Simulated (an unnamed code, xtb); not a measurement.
One start, two levels: H2O3Si3, drawn as O=[Si](O)[Si]1=[SiH]O1.

```xyz
8

Si     0.5882    -1.3530     0.7921
O      1.9309    -2.1305     1.0380
O     -0.8922    -1.9319     1.4920
Si     0.5813     0.4978    -0.4576
O      1.4344     1.7106    -1.4552
Si    -0.3256     1.9402    -1.2438
H     -1.7566    -1.4301     1.3328
H     -1.5604     2.6970    -1.4981
```
Charge 0, spin multiplicity 1.

With GFN2-xTB in xtb the first stationary point (minimum) lies 612.6 kJ/mol below the start; it rearranges (lost Si4–O5); point group C1.

**Question.** What does PBE0/def2-TZVP, restricted (unnamed code) give from the same start?

**Answer.** A different structure: the first stationary point (minimum) lies 518.4 kJ/mol below the start; it rearranges (formed Si1–Si6, O2–Si6); point group C1.
Distances (Å): Si1–O2 1.678, Si1–O3 1.634, Si1–Si4 2.466, Si1–Si6 2.368, O2–Si6 1.674, O3–H7 0.961, Si4–O5 1.759, Si4–Si6 2.317, O5–Si6 1.649, Si6–H8 1.471; angles (°): O2–Si1–O3 106.5, O2–Si1–Si4 99.0, O2–Si1–Si6 45.0, O3–Si1–Si4 139.4, O3–Si1–Si6 127.6, Si4–Si1–Si6 57.2, Si1–O2–Si6 89.9, Si1–O3–H7 116.6, Si1–Si4–O5 88.3, Si1–Si4–Si6 59.2, O5–Si4–Si6 45.2, Si4–O5–Si6 85.6, Si1–Si6–O2 45.1, Si1–Si6–Si4 63.5 (the first ones only). The run left the plane of its flat start without a push: numerical noise or an electronic solution of lower symmetry broke it. Bonds are judged by distance (1.2 times the sum of covalent radii, 1.32 for bridging hydrogen, 1.5 where pieces are held stiffly; atoms across a flat four-ring of two O, N, S or halogen bridges, and doubly bridged s-block atoms, are not joined).
